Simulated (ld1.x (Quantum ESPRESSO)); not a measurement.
# Scattering properties, RRKJ potential for Tm

| Property | Result |
| --- | --- |
| Element | thulium (Tm) |
| Generator | ld1.x (Quantum ESPRESSO) 7.5 |
| Type | norm-conserving RRKJ (Kleinman–Bylander form) |
| Functional | PBE |
| Relativity | scalar-relativistic |
| Frozen core | [Kr] 4d10 |
| Valence charge | 23 |
| Reference configuration | 4f12 5s2 5p6 5d1 6s2 6p0 |
| Partial waves | 5p (bound): rc 2.30 bohr; 5d (bound): rc 2.60 bohr; 4f (bound): rc 1.15 bohr; 5s (bound): rc 1.70 bohr |
| Local potential | the s channel |
| Core correction | Bessel-smoothed model core inside 1.10 bohr |
| rho0 | 0.02 |

Occupied shells without a wave of their own: 6s. They enter only through the test configuration that unscreens the potential, and ld1.x also counts them in the model core charge.

The phase is arctan(r·u′/u) with u = r·R(r), unwrapped; energies in Ry, scanned from -6 to 5 Ry. A pole is an energy at which the radial function vanishes at the test radius. The pseudo phase is shifted by a multiple of π to meet the all-electron one at the reference energy, and phase errors are pseudo minus all-electron; the curves can meet again beyond the range given. Levels narrower than the energy grid can be missing from the lists of poles.

```json
{"channel": "s", "radius (bohr)": "2.85", "reference energy (Ry)": "-4.24", "poles, all-electron": "-4.21, 2.26", "poles, pseudo": "-4.21, 1.63", "unbroken range about the reference energy with phases within 0.05 rad": "below -0.9", "phase error 1 Ry above the reference energy (rad)": "-0.001"}
{"channel": "p", "radius (bohr)": "2.85", "reference energy (Ry)": "-2.23", "poles, all-electron": "-2.12, 3.71", "poles, pseudo": "-2.12, 3.57", "unbroken range about the reference energy with phases within 0.05 rad": "below 0.5", "phase error 1 Ry above the reference energy (rad)": "-0.001"}
{"channel": "d", "radius (bohr)": "2.85", "reference energy (Ry)": "-0.14", "poles, all-electron": "0.60", "poles, pseudo": "0.60", "unbroken range about the reference energy with phases within 0.05 rad": "below 2.6", "phase error 1 Ry above the reference energy (rad)": "+0.002"}
{"channel": "f", "radius (bohr)": "2.85", "reference energy (Ry)": "-0.70", "poles, all-electron": "-0.68, 3.61", "poles, pseudo": "-0.68, 3.65", "unbroken range about the reference energy with phases within 0.05 rad": "the whole range", "phase error 1 Ry above the reference energy (rad)": "-0.001"}
```

The potential misses its own reference levels by up to 0.5 eV. ld1.x takes every shell without a wave as core, so the model core holds the 6s electrons as well and exchange and correlation see them twice. This cancels in the reference configuration, but the file is broken for other ones, and its errors say nothing about a proper core correction.

Phases in the d channel:

```json
{"E (Ry)": "-6.00", "all-electron": "1.426", "pseudo": "1.426"}
{"E (Ry)": "-5.74", "all-electron": "1.422", "pseudo": "1.422"}
{"E (Ry)": "-5.48", "all-electron": "1.419", "pseudo": "1.419"}
{"E (Ry)": "-5.22", "all-electron": "1.415", "pseudo": "1.415"}
{"E (Ry)": "-4.96", "all-electron": "1.411", "pseudo": "1.411"}
{"E (Ry)": "-4.70", "all-electron": "1.406", "pseudo": "1.406"}
{"E (Ry)": "-4.44", "all-electron": "1.401", "pseudo": "1.401"}
{"E (Ry)": "-4.18", "all-electron": "1.395", "pseudo": "1.395"}
{"E (Ry)": "-3.92", "all-electron": "1.389", "pseudo": "1.389"}
{"E (Ry)": "-3.66", "all-electron": "1.382", "pseudo": "1.382"}
{"E (Ry)": "-3.40", "all-electron": "1.375", "pseudo": "1.375"}
{"E (Ry)": "-3.14", "all-electron": "1.366", "pseudo": "1.366"}
{"E (Ry)": "-2.88", "all-electron": "1.356", "pseudo": "1.356"}
{"E (Ry)": "-2.62", "all-electron": "1.344", "pseudo": "1.344"}
{"E (Ry)": "-2.36", "all-electron": "1.330", "pseudo": "1.330"}
{"E (Ry)": "-2.10", "all-electron": "1.312", "pseudo": "1.312"}
{"E (Ry)": "-1.84", "all-electron": "1.290", "pseudo": "1.290"}
{"E (Ry)": "-1.58", "all-electron": "1.261", "pseudo": "1.262"}
{"E (Ry)": "-1.32", "all-electron": "1.220", "pseudo": "1.221"}
{"E (Ry)": "-1.06", "all-electron": "1.158", "pseudo": "1.159"}
{"E (Ry)": "-0.80", "all-electron": "1.048", "pseudo": "1.048"}
{"E (Ry)": "-0.54", "all-electron": "0.798", "pseudo": "0.799"}
{"E (Ry)": "-0.28", "all-electron": "0.027", "pseudo": "0.028"}
{"E (Ry)": "-0.02", "all-electron": "-1.018", "pseudo": "-1.017"}
{"E (Ry)": "0.24", "all-electron": "-1.384", "pseudo": "-1.384"}
{"E (Ry)": "0.50", "all-electron": "-1.534", "pseudo": "-1.533"}
{"E (Ry)": "0.76", "all-electron": "-1.620", "pseudo": "-1.619"}
{"E (Ry)": "1.02", "all-electron": "-1.683", "pseudo": "-1.681"}
{"E (Ry)": "1.28", "all-electron": "-1.739", "pseudo": "-1.735"}
{"E (Ry)": "1.54", "all-electron": "-1.796", "pseudo": "-1.791"}
{"E (Ry)": "1.80", "all-electron": "-1.863", "pseudo": "-1.855"}
{"E (Ry)": "2.06", "all-electron": "-1.952", "pseudo": "-1.939"}
{"E (Ry)": "2.32", "all-electron": "-2.090", "pseudo": "-2.064"}
{"E (Ry)": "2.58", "all-electron": "-2.332", "pseudo": "-2.279"}
{"E (Ry)": "2.84", "all-electron": "-2.808", "pseudo": "-2.694"}
{"E (Ry)": "3.10", "all-electron": "-3.508", "pseudo": "-3.366"}
{"E (Ry)": "3.36", "all-electron": "-4.004", "pseudo": "-3.918"}
{"E (Ry)": "3.62", "all-electron": "-4.256", "pseudo": "-4.208"}
{"E (Ry)": "3.88", "all-electron": "-4.393", "pseudo": "-4.363"}
{"E (Ry)": "4.14", "all-electron": "-4.478", "pseudo": "-4.457"}
{"E (Ry)": "4.40", "all-electron": "-4.536", "pseudo": "-4.520"}
{"E (Ry)": "4.66", "all-electron": "-4.578", "pseudo": "-4.565"}
{"E (Ry)": "4.92", "all-electron": "-4.611", "pseudo": "-4.600"}
```

Run time: the calculation behind this took 10 s of wall time on one thread (processor not recorded).
